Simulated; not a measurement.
`[CH3][SnH2][B](N)F` + `[AlH3]` → `[CH3][SnH2][AlH2]` + `NBF`  (formal exchange of groups at the Sn–B bond)

Isolated molecules relaxed with PBE0-D4/def2-TZVP; ΔE leaves out vibrations. CBS: MP2 limit from def2 TZ/QZ plus the TZ coupled-cluster correction, frozen cores. This one scheme is used for every species. Functionals use def2-TZVPP. B3LYP here is the variant with VWN-RPA as its local correlation; programs differ in this. Elements past krypton have def2 core potentials. For Sn outer-core shells are correlated without core-valence functions, which leaves a few kJ/mol of doubt a bond. Each species was taken in one conformer, which may not be the lowest.

```tsv
level	ΔE (kcal/mol)	difference from CCSD(T)/CBS
PBE-D4	-13.5	-0.4
ωB97X-V	-12.3	0.8
ωB97M-V	-12.2	0.9
B2PLYP	-13.6	-0.5
PBE	-14.1	-1.0
r2SCAN	-13.9	-0.8
B3LYP	-14.1	-1.0
HF/def2-TZVPP	-14.8	-1.7
MP2/def2-TZVPP	-12.7	0.4
SCS-MP2/def2-TZVPP	-12.7	0.4
CCSD(T)/def2-TZVPP	-12.7	0.4
HF/def2-QZVPP	-14.7	-1.6
MP2/def2-QZVPP	-12.9	0.2
SCS-MP2/def2-QZVPP	-12.9	0.2
HF/CBS(def2)	-14.7	-1.6
MP2/CBS(def2)	-13.1	0.0
CCSD(T)/CBS	-13.1	0
```

Largest T1 diagnostic among the species: 0.013.

In def2-TZVPP, CCSD(T) changes the Hartree–Fock value by +2.1 kcal/mol (the triples alone add +0.4 kcal/mol) and MP2 changes it by +2.1 kcal/mol. The D4 term adds +0.9 kcal/mol with B3LYP and +0.5 kcal/mol with PBE0; it sums over pairs of atoms, weighted by their polarisabilities, and B3LYP, whose exchange is more repulsive, gets the larger term.

CCSD(T)/CBS has its own doubt, a few kJ/mol and more with outer-core shells, so smaller differences from it don't rank the levels.

Wall times of runs on species here (4 to 12 atoms): B97M-V/def2-TZVPP single point (3 runs), 1 to 15 s each on 2 threads; wB97X-V/def2-TZVPP single point (4 runs), 1.1 to 21 s each on 2 to 4 threads; PBE0-D4/def2-TZVP relaxation (4 runs), 1.1 s to 2.5 min each on 2 to 4 threads; CCSD(T)/def2-QZVPP single point (2 runs), 4.9 s to 2.8 min each on 2 threads. They ran on AMD EPYC 7571 or Arm Neoverse V1 (where recorded). Some hosts were shared with other jobs. The program was a development build.
